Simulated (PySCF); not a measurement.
C4H8GeO4.
Structure used (PBE0-D3(BJ)/def2-SVP), in Å, numbered top down from 1:
```xyz
17
C4H8GeO4 angstrom
C      2.2877    1.0168    0.7628
C      1.2927    0.0345    0.2182
O      1.5727   -1.0319   -0.2678
O      0.0342    0.4719    0.3478
C     -1.0078   -0.3876   -0.1444
C     -1.3146   -1.4853    0.8852
O     -2.1367   -0.9527    1.8990
Ge    -3.0230    0.4554    1.2502
O     -2.1223    0.4033   -0.3126
H      2.7235    0.5998    1.6831
H      3.1052    1.1349    0.0389
H      1.8272    1.9860    0.9857
H     -0.6831   -0.8099   -1.1072
H     -0.3835   -1.8727    1.3235
H     -1.8189   -2.3212    0.3644
H     -2.7451    1.7088    2.0877
H     -4.5080    0.1901    0.9723
```

All values: PBE0/pcSseg-1 (PySCF, non-relativistic), on one gas-phase PBE0-D3(BJ)/def2-SVP geometry that isn't relaxed in the solvent. The solvent is an IEF-PCM continuum (Bondi radii, 1.10 Å for H, scaled by 1.2). The model holds no explicit solvent molecules, cavitation or dispersion. Spin–orbit coupling is left out although an atom past zinc is present.

Gas phase at PBE0/pcSseg-1: HOMO -7.96 eV, LUMO -0.09 eV, dipole 2.20 D.

Problem. What does the continuum do to the energy, the frontier levels and the dipole at PBE0/pcSseg-1 in acetone and acetonitrile?

Solution. 
```csv
solvent,ε,E(solvent) − E(gas) (kJ/mol),polarisation term (kJ/mol),distortion of the solute (kJ/mol),HOMO (eV),LUMO (eV),dipole (D)
acetone,20.49,-32.46,-35.81,3.35,-8.04,0.07,2.69
acetonitrile,35.69,-33.58,-37.16,3.58,-8.04,0.08,2.71
```

Polarisation term: ½ Σ q·V over the induced surface charges. Distortion: the rise of the solute's own energy as its density leaves the gas-phase optimum. From acetone to acetonitrile the lowering changes by a factor 1.03, Onsager's factor (ε − 1)/(2ε + 1) by 1.03 and ε itself by 1.7.

Problem. Which radius a makes the point-dipole formula ΔE = −[(ε − 1)/(2ε + 1)]·μ²/a³ give the value in acetonitrile, with the gas-phase dipole?

Solution. μ = 0.865 au and |ΔE| = 0.01279 Eh give a = 1.61 Å; the farthest nucleus lies 4.12 Å from the centroid of the nuclei, so such a sphere wouldn't even hold the nuclei. The formula assumes a rigid point dipole at the centre of a sphere.

Problem. Give the dipole vector in the frame of the coordinates (D, pointing from negative to positive charge), gas and acetonitrile.

Solution. Gas (-1.01, 1.66, 1.03), solvent (-1.26, 2.04, 1.26). Its length changes by +23 % and its direction by less than 1°.

Problem. Which Hirshfeld charges (PBE0/pcSseg-1) respond most in acetone (means over atoms taken as equivalent)?

Solution. 
| atoms | environment | gas (e) | solvent (e) | change |
| --- | --- | --- | --- | --- |
| O3 | ester carbonyl oxygen | -0.264 | -0.292 | -0.028 |
| O7 | oxygen bonded to C and Ge | -0.260 | -0.274 | -0.014 |
| O9 | oxygen bonded to C and Ge | -0.251 | -0.264 | -0.013 |
| H17 | Ge–H hydrogen | -0.048 | -0.038 | +0.010 |
| H16 | Ge–H hydrogen | -0.047 | -0.038 | +0.009 |
| H15 | methylene hydrogen | +0.043 | +0.050 | +0.007 |
| H10/H11/H12 | methyl hydrogen | +0.057 | +0.063 | +0.006 |
| C2 | ester carbonyl carbon | +0.219 | +0.224 | +0.005 |
| Ge8 | germanium bonded to 2 O and 2 H | +0.505 | +0.510 | +0.005 |
| H13 | methine hydrogen | +0.046 | +0.049 | +0.003 |
| O4 | ester single-bonded oxygen | -0.111 | -0.113 | -0.002 |
| C1 | methyl carbon next to a carbonyl | -0.119 | -0.117 | +0.002 |

Problem. Which Mayer bond orders change most in acetone?

Solution. 
```csv
bond,length (Å),gas,solvent,change
C2–O3,1.205,1.934,1.899,-0.035
O7–Ge8,1.786,0.851,0.828,-0.023
Ge8–O9,1.804,0.801,0.778,-0.023
C1–C2,1.501,0.994,1.005,+0.011
C6–O7,1.410,0.902,0.895,-0.007
C2–O4,1.339,1.108,1.115,+0.007
C1–H10,1.100,0.941,0.934,-0.007
C1–H11,1.098,0.949,0.944,-0.005
```

Timing: 3 timed runs behind this (PBE0/pcSseg-1 NMR shielding; inputs of 17 atoms) took 78 to 83 s of wall time each, on one thread of Arm Neoverse N1. The hosts were shared with other jobs.
